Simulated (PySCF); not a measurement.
Results of a calculation; reference values are marked as such.
GeH3O4

The system: GeH3O4, a small molecule (built as: Ge site whose three back bonds go to OH, OH, H; end group OO); neutral, doublet. The structure, one conformer, was relaxed in the gas phase by PBE0-D3(BJ)/def2-SVP. No frequency run checks that it is a minimum.

SMILES: [O][O][GeH]([OH])[OH]

```xyz
8

Ge   -0.349    0.502   -0.149
O     0.971    1.311   -0.965
O    -0.716   -1.068   -0.825
O     0.243    0.009    1.572
O     0.226   -1.285    1.719
H    -1.486    1.501   -0.001
H     1.666    0.710   -1.260
H    -0.509   -1.709   -0.118
```
(Å; atoms numbered from 1)

EPR values by unrestricted B3LYP, IGLO-III on O, def2-TZVP-core on Ge, pcH-1 on H (-core: s and p functions uncontracted, three tight s functions added).

Question: Predict g and the largest hyperfine couplings. Where does the spin sit?

Answer: g = 2.0019, 2.0076, 2.0339. The spin sits on O5 (69 %, bonded to 1 O), O4 (33 %, bonded to 1 Ge + 1 O) by Mulliken populations.
```csv
atom,isotope,isotropic (MHz),"dipolar, principal values (MHz)"
O5,17O,-50.9,"-222.9, 109.7, 113.2"
O4,17O,-32.2,"-122.1, 58.2, 63.9"
H8,1H,0.3,"-6.7, -6.0, 12.7"
Ge1,73Ge,6.2,"-0.5, -0.4, 0.9"
H6,1H,2.3,"-2.3, -2.0, 4.3"
O2,17O,-2.2,"-1.9, 0.9, 1.0"
```

Question: How do the isotropic couplings move with BHandHLYP?

Answer: O5 -50.9 to -84.8 MHz, O4 -32.2 to -51.0 MHz, H8 0.3 to 1.1 MHz, Ge1 6.2 to 5.8 MHz.

Hyperfine couplings lack scalar relativity, which matters from Cu on.

Run times: of two timed runs behind this (inputs of 8 atoms), the shorter needed 96 s of wall time and the longer 1.8 min, on one thread of Arm Neoverse V2. The hosts were shared with other jobs, which can slow a run.
